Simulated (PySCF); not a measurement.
Isomers of C6H14Ge, from PySCF 2.14.0, PBE0-D3(BJ)/def2-SVP geometry optimisation, gas phase. One conformer each, no zero-point energy, no frequencies.

Task: Which is lower in electronic energy at this level?
A. `[CH3:1][CH2:2][C@H:3]1[CH2:4][CH2:5][CH2:6][GeH2:7]1` with C1–C2–C3–C4 176°, C2–C3–C4–C5 165°, C3–C4–C5–C6 -53°, C4–C5–C6–Ge7 37°, C5–C6–Ge7–C3 -13°: A = 2611, B = 1434, C = 995.2 MHz, dipole 0.66 D
B. `[CH3:1][CH:2]([CH3:3])[GeH:4]1[CH2:5][CH2:6][CH2:7]1` with C1–C2–Ge4–C5 164°, C2–Ge4–C5–C6 -131°, Ge4–C5–C6–C7 20°, C5–C6–C7–Ge4 -20°, C2–Ge4–C7–C6 133°: A = 3322, B = 1239, C = 1165 MHz, dipole 0.69 D

Result: A. That is `CC[C@H]1CC[CH2][GeH2]1`, 15.7 kcal/mol below the other.

```csv
SMILES,mapped SMILES,E (Eh),relative (kcal/mol),relative (kJ/mol),dipole (D)
CC[C@H]1CC[CH2][GeH2]1,[CH3:1][CH2:2][C@H:3]1[CH2:4][CH2:5][CH2:6][GeH2:7]1,-2313.10907,0.0,0.0,0.66
C[CH](C)[GeH]1[CH2]C[CH2]1,[CH3:1][CH:2]([CH3:3])[GeH:4]1[CH2:5][CH2:6][CH2:7]1,-2313.08413,15.7,65.5,0.69
```

As drawn, the higher has a four-membered ring, which the lower lacks.

Of two timed runs behind this (PBE0-D3(BJ)/def2-SVP geometry optimisation; inputs of 21 atoms), the shorter took 2.2 min of wall time and the longer 2.7 min, on one thread of Arm Neoverse N1 (where recorded). Some hosts were shared with other jobs.
